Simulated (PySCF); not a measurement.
The vertical singlet excitations below were computed for one of the candidates. The calculation used TDDFT PBE0/def2-SVPD, vertical, gas phase, core orbitals frozen in the response in PySCF. Geometries: GFN2-xTB, one conformer each.

```tsv
state	ν̃ (cm⁻¹)	f	main configurations (H = HOMO, L = LUMO)
S1	29280	0.0029	H→L (100%)
S2	33320	0.0009	H→L+1 (100%)
S3	44800	0.030	H-1→L (72%), H-2→L+1 (14%), H-1→L+1 (8%)
S4	47120	0.0007	H→L+2 (98%)
S5	48480	0.0012	H-3→L (99%)
S6	50670	0.051	H-1→L+1 (57%), H-2→L (27%), H-1→L (12%)
S7	52620	0.0036	H-3→L+1 (99%)
S8	53840	0.0005	H→L+3 (95%)
```

Triplets computed (Tamm–Dancoff): 2.86, 3.71, 4.22 eV.

Orbital energies (eV): HOMO-3 -9.11, HOMO-2 -8.74, HOMO-1 -7.94, HOMO -6.66, LUMO -1.30, LUMO+1 -0.84, LUMO+2 0.06.

**Question.** Which structure fits?
A. `C#CCN1C=CN=N1`
B. `Oc1ccnnc1`
C. `N#C[C@H]1C=CCO1`
D. `CO[C@H]1C=C1C#N`
E. `C#C/C=C\NC=O`

**Answer.** B. Its S1, at 3.63 eV, is the lowest among the candidates; the nearest of the others has S1 at 4.38 eV. S1 is HOMO→LUMO (100%). Löwdin shares by element: HOMO nitrogen 78%, carbon 16% or more; LUMO carbon 47% or more, nitrogen 26% or more (atoms not listed hold the other 27%). At the same level the other candidates give, for their lowest levels:
- `C#CCn1ccnn1`: 5.67 eV (f 0.004); 6.54 eV (f 0.007); 6.59 eV (f 0.065); 6.89 eV (f 0.028); 6.96 eV (f 0.005); T1 4.69 eV; HOMO -7.66, LUMO -0.33 eV
- `CO[C@H]1C=C1C#N`: 4.38 eV (f 0.000); 5.59 eV (f 0.048); 5.70 eV (f 0.054); 6.33 eV (f 0.006); 6.82 eV (f 0.003); T1 3.53 eV; HOMO -7.92, LUMO -2.07 eV
- `N#C[C@H]1C=CCO1`: 6.17 eV (f 0.053); 6.69 eV (f 0.012); 7.23 eV (f 0.009); 7.32 eV (f 0.036); 7.54 eV (f 0.072); T1 4.35 eV; HOMO -7.87, LUMO -0.59 eV
- `C#C/C=C\NC=O`: 4.99 eV (f 0.526); 5.08 eV (f 0.001); 5.55 eV (f 0.000); 5.76 eV (f 0.001); 6.14 eV (f 0.006); T1 3.12 eV; HOMO -6.80, LUMO -1.36 eV

The values belong to the conformer `[OH:1][c:2]1[cH:3][cH:4][n:5][n:6][cH:7]1`: H–O1–C2–C3 180°.

Timing: 5 timed runs behind this (TDDFT PBE0/def2-SVPD; inputs of 11 to 13 atoms) needed 15 to 68 s of wall time each (median 21 s), on one thread of various Arm Neoverse and Intel Xeon processors (where recorded). Some hosts were shared with other jobs.
